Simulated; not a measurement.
Worked example: the barrier

An elementary step of CH11N3Si, singlet (SiN₂H₆ ([NH2][SiH2][NH2]) + CH₅N ([CH3][NH2]) → CH₈N₂Si ([CH3][NH][SiH2][NH2]) + NH₃; bonds formed: Si1–N7, N2–H6; bonds broken: Si1–N2, H6–N7). “Start” is the structure reached by relaxing down from the saddle towards the reactants; PBE0-D4/def2-TZVP structures. The saddle:

Si1  (-0.468, 0.522, -0.528)
N2  (0.353, -1.171, -1.237)
H3  (-1.787, -0.191, -0.540)
H4  (-0.901, 1.766, 0.254)
N5  (0.287, 1.434, -1.772)
H6  (0.660, -1.080, 0.073)
N7  (0.501, -0.197, 0.929)
C8  (-0.243, -0.423, 2.159)
H9  (-0.302, -1.866, -1.569)
H10  (1.151, -1.153, -1.859)
H11  (0.595, 1.044, -2.646)
H12  (0.163, 2.432, -1.801)
H13  (1.338, 0.350, 1.104)
H14  (-0.717, 0.499, 2.512)
H15  (-1.032, -1.153, 1.972)
H16  (0.403, -0.813, 2.949)
(Å)

Program: an electronic-structure code. Basis: def2-TZVPP and def2-QZVPP. Cores are frozen in the correlated methods.

Energies in eV:

| quantity | saddle | start |
| --- | --- | --- |
| Hartree–Fock, triple zeta (X = 3) | -13514.13771 | -13516.16353 |
| Hartree–Fock, quadruple zeta (X = 4) | -13514.66906 | -13516.71485 |
| MP2 correlation, X = 3 | -27.28257 | -26.43663 |
| MP2 correlation, X = 4 | -29.14807 | -28.29710 |
| CCSD(T) correlation, X = 3 | -29.69285 | -28.93447 |

Problem. Work out the barrier at the basis limit: extrapolate Hartree–Fock as E(X) = E∞ + A exp(−7.88 √X) and the MP2 correlation as E(X) = E∞ + B X^−2.97 (the exponents that Neese and Valeev fitted for def2-TZVPP and QZVPP), then add CCSD(T) − MP2 in triple zeta.

Solution. Each step is linear, so take the differences first (saddle − start): Hartree–Fock 2.02582 (X = 3) and 2.04579 (X = 4); MP2 correlation -0.84594 and -0.85097; CCSD(T) correlation -0.75838.
Two points give E∞ = E(4) + w [E(4) − E(3)], with w = 1/(exp(7.88 (2 − √3)) − 1) = 0.1377 for Hartree–Fock and w = 1/((4/3)^2.97 − 1) = 0.7407 for the correlation.
Hartree–Fock: 2.04579 + 0.1377 × 0.01997 = 2.0485 eV.
MP2 correlation: -0.85097 + 0.7407 × (-0.00503) = -0.8547 eV.
CCSD(T) − MP2: -0.75838 − (-0.84594) = 0.0876 eV.
Sum: 2.0485 + (-0.8547) + 0.0876 = 1.2814 eV, or 29.55 kcal/mol. Plain CCSD(T) in triple zeta gives 1.2674 eV, so the larger basis shifts the result by 0.0140 eV.

No T1 diagnostic of these runs exceeds 0.010.

Labels in which every atom is bracketed show which atoms are joined, not bond orders.

For scale, one of the runs: CCSD(T)/def2-TZVPP, 320 basis functions, launched by `dft run in.yaml --threads 8 --pin off --events-out ev --progress --plain --max-ram 19148MiB`. Hardware: 8 CPU threads of an Arm Neoverse V2, shared host. Wall time 4.5 min; peak host memory 13 GiB.
